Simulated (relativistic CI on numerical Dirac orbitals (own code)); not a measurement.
## Line list: Forbidden lines, Fl CXIII

These numbers are calculated, not measured: Dirac-Coulomb-Breit CI, orbitals from a KLI potential per configuration, QED by a radiative potential, unscaled Slater integrals (own radial code, finite nucleus).

Configuration list: 1s², 1s2s, 1s2p, 1s3s, 1s3p, 1s3d, 1s4s, 1s4p, 1s4d, 1s4f, 1s5s, 1s5p, 1s5d, 1s5f, 1s5g, 1s6s, 1s6p, 1s6d, 2s². Levels of other configurations are missing.

```csv
λ vac (Å),Lower,Upper,Type,A (s⁻¹),gf,Branching (%)
0.0573,1s² ¹S0 [1],1s6d ¹D2 [59],E2,1.40e+14,3.45e-04,9.0
0.0574,1s² ¹S0 [1],1s6d ³D2 [55],E2,1.37e+14,3.37e-04,7.0
0.0574,1s² ¹S0 [1],1s6p ³P°2 [54],M2,6.08e+13,1.50e-04,11.1
0.0575,1s² ¹S0 [1],1s6s ³S1 [51],M1,7.75e+13,1.15e-04,9.4
0.0579,1s² ¹S0 [1],1s5d ¹D2 [43],E2,2.28e+14,5.74e-04,8.7
0.0580,1s² ¹S0 [1],1s5d ³D2 [37],E2,2.26e+14,5.69e-04,6.8
0.0580,1s² ¹S0 [1],1s5p ³P°2 [36],M2,1.05e+14,2.64e-04,12.2
0.0582,1s² ¹S0 [1],1s5s ³S1 [33],M1,1.35e+14,2.06e-04,10.1
0.0590,1s² ¹S0 [1],1s4d ¹D2 [29],E2,3.97e+14,1.04e-03,8.0
0.0591,1s² ¹S0 [1],1s4d ³D2 [23],E2,4.01e+14,1.05e-03,6.3
0.0591,1s² ¹S0 [1],1s4p ³P°2 [22],M2,2.02e+14,5.31e-04,14.3
0.0596,1s² ¹S0 [1],1s4s ³S1 [19],M1,2.65e+14,4.23e-04,11.4
0.0615,1s² ¹S0 [1],1s3d ¹D2 [17],E2,6.85e+14,1.94e-03,6.1
0.0618,1s² ¹S0 [1],1s3d ³D2 [13],E2,7.18e+14,2.05e-03,5.1
0.0618,1s² ¹S0 [1],1s3p ³P°2 [12],M2,4.59e+14,1.31e-03,20.0
0.0631,1s² ¹S0 [1],1s3s ³S1 [9],M1,6.03e+14,1.08e-03,15.3
0.0706,1s² ¹S0 [1],1s2p ³P°2 [6],M2,1.28e+15,4.77e-03,50.8
0.0764,1s² ¹S0 [1],1s2s ³S1 [3],M1,1.55e+15,4.06e-03,100.0
0.2391,1s2p ³P°1 [2],1s5f ³F°3 [40],E2,5.99e+13,3.60e-03,4.4
0.2406,1s2p ³P°0 [4],1s5f ³F°2 [42],E2,3.54e+13,1.54e-03,2.6
0.2592,1s2p ³P°1 [2],1s4f ³F°3 [26],E2,8.23e+13,5.80e-03,3.2
0.3160,1s2s ³S1 [3],1s3d ³D3 [16],E2,2.86e+14,2.99e-02,2.7
0.3227,1s2s ³S1 [3],1s3d ³D1 [14],E2,2.81e+14,1.31e-02,2.1
0.3227,1s2p ³P°2 [6],1s5f ³F°4 [45],E2,7.41e+13,1.04e-02,6.0
0.3234,1s2p ¹P°1 [7],1s5f ¹F°3 [47],E2,6.33e+13,6.94e-03,5.1
0.3595,1s2p ³P°2 [6],1s4f ³F°4 [30],E2,1.09e+14,1.90e-02,4.6
0.3603,1s2p ¹P°1 [7],1s4f ¹F°3 [31],E2,9.33e+13,1.27e-02,4.0
0.9206,1s3d ³D2 [13],1s5g ³G4 [44],E2,2.13e+13,2.44e-02,2.9
0.9773,1s3d ³D3 [16],1s5g ³G5 [48],E2,2.26e+13,3.55e-02,3.1
0.9779,1s3d ¹D2 [17],1s5g ¹G4 [49],E2,2.09e+13,2.69e-02,2.9
```

Terms are leading LS components. Brackets give the number of a level in order of energy, since labels repeat. The list gives strong lines, with weight on those to low levels, among the lowest 59 of 60 levels, so that lines to higher ones, which can be the strongest, are missing. Levels whose partners in the same complex of configurations lie outside the list can be far off, and so can their lines. Rates are taken at the computed energies, electric ones in the length gauge.

At this charge energies of transitions that change n are usually good to better than 1 %, and those within a shell (Δn = 0) to a few per cent.

LS names give the leading component of a level, which can be under half, so a name can repeat, a term be missing and a line seem to break the LS rules.

A run of the calculation behind this took 5.8 s of wall time on one thread (processor not recorded).
